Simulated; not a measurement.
All-electron atom: Er LII in [Ne] 3s2 3p5. Calculated with a radial shooting solver on a logarithmic mesh with Libxc functionals: Dirac Kohn-Sham, PBEsol, spin-unpolarised, spherical densities, finite nucleus; open shells are shared between the two j in proportion to 2j + 1; Fermi nuclear charge, rms radius 5.2516 fm.

Radial electron density D(r) = 4 pi r^2 rho(r):

r (bohr)  D(r) (e/bohr)
0.001745          12.84
0.001952          15.16
0.002165          17.64
0.002422          20.70
0.002688          23.91
0.003006          27.81
0.003362          32.19
0.003731          36.67
0.004173          41.95
0.00463           47.22
0.005179          53.24
0.005747          59.06
0.006428          65.43
0.007132          71.29
0.007978          77.32
0.008852          82.43
0.009901          87.15
0.01099           90.59
0.01229           93.03
0.01374           94.04
0.01525           93.66
0.01706           91.99
0.01893           89.56
0.02117           86.53
0.02349           83.95
0.02628           82.18
0.02916           82.15
0.03261           84.33
0.03618           88.52
0.04047           94.89
0.04527           102.1
0.05023           108.0
0.05618           111.7
0.06234           111.1
0.06973           105.1
0.07737           94.88
0.08654           80.27
0.09603           65.81
0.1074            52.32
0.1192            44.00
0.1333            40.51
0.1479            41.43
0.1654            44.22
0.1851            45.58
0.2053            43.40
0.2297            36.91
0.2548            28.29
0.285             18.55
0.3163            10.93
0.3538            5.283
0.3925            2.292
0.4391           0.7723
0.4872           0.2320
0.5449          0.05053
0.6046         0.009708
0.6763         0.001243

D(r) has 3 maxima, at r = 0.0141, 0.0585, 0.184 bohr, and minima at 0.0278, 0.137 bohr, inside which lie 2.05, 10.50 electrons.

Cost: the run behind this took 0.05 s on one thread of Arm Neoverse V2. The host was shared with other jobs.
